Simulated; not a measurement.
input.yaml

```yaml
crystal:
  periodic: [false, false, false]
  atoms:
    - { symbol: Si, position_ang: [-0.527848, -0.536812, -0.076792] }
    - { symbol: H, position_ang: [1.154441, -0.972153, 0.429026] }
    - { symbol: Cl, position_ang: [-0.149048, -1.704432, -1.772736] }
    - { symbol: Cl, position_ang: [-1.111574, -1.26037, 1.798584] }
    - { symbol: H, position_ang: [-1.848113, 0.009753, -0.501938] }
    - { symbol: H, position_ang: [1.228015, 0.092662, 0.3126] }
    - { symbol: "N", position_ang: [0.465149, 1.069885, -0.006775] }
    - { symbol: H, position_ang: [0.186765, 1.741893, 0.713689] }
    - { symbol: H, position_ang: [0.602215, 1.559673, -0.895455] }
basis:
  gaussian: { orbitals: def2-SVP }
hamiltonian:
  xc: b3lyp
  dispersion: d4
md:
  timestep: 0.5
  n_steps: 200
  ensemble: nve
  temperature: 100.0
  initial_velocities: maxwell_boltzmann
  seed: 10313
```

Launched with:

```bash
$ dft run input.yaml --threads 2 --pin off --max-ram 3072MiB --backend cpu --events-out ev --progress --plain --runs-dir out
```

Hardware: 2 threads of AMD EPYC 9R45 96-Core Processor (Zen 5) (shared host).

Roughly how long does this run take, and how much memory?

2.3 min, with a peak of 0.21 GiB, for 201 ionic steps.
